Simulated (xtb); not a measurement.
ClLi, charge +1, doublet, geometry from GFN2-xTB (such geometries of metal compounds can be far from the true shape) (a state made from the parent by changing its charge; the spin is typed, not shown lowest).

Here is a job for xtb.
```
$ xtb mol.xyz --gfn 2 --chrg 1 --uhf 1 --etemp 3000 --json

# file mol.xyz
2

Li    -0.00000000    -0.00000000    -1.95078436
Cl     0.00000000     0.00000000     0.34425606
```

Question: Predict the partial charges in atom order from GFN2-xTB run with xtb.

Answer: Li1 0.82, Cl2 0.18

Question: What total energy (a free energy at this electronic temperature) does GFN2-xTB give?

Answer: -4.3612 Eh
